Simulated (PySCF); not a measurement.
I$_{4}$Sn (SMILES [I][Sn]([I])([I])[I]), singlet, at a GFN2-xTB geometry (such geometries of metal compounds can be far from the true shape) (core potentials on I, Sn).

The PySCF input:
```python
from pyscf import gto, scf, dft

mol = gto.M(
    atom='''
I    -1.651702   -0.644434   -2.090480
Sn    0.000000   -0.000000   -0.000000
I     0.584527    2.676556   -0.088889
I     2.319478   -1.448511   -0.188047
I    -1.252303   -0.583610    2.367416
''',
    basis='def2-sv(p)',
    ecp={'I': 'def2-sv(p)', 'Sn': 'def2-sv(p)'},
    charge=0,
    spin=0,
    verbose=4,
)

mf = dft.RKS(mol)
mf.xc = 'r2scan'
mf = mf.density_fit(auxbasis='def2-universal-jkfit')
mf.kernel()
```

**Question.** What does this run give for the nuclear repulsion energy, number of basis functions, dipole moment, HOMO-LUMO gap?

**Answer.** 
The nuclear repulsion energy is 868.0484 Eh. The number of basis functions comes out as 130 and the dipole moment comes out as 0.00 D. The HOMO-LUMO gap comes out as 2.26 eV.

**Question.** Roughly what does it cost on one core?

**Answer.** roughly 50 core-seconds.
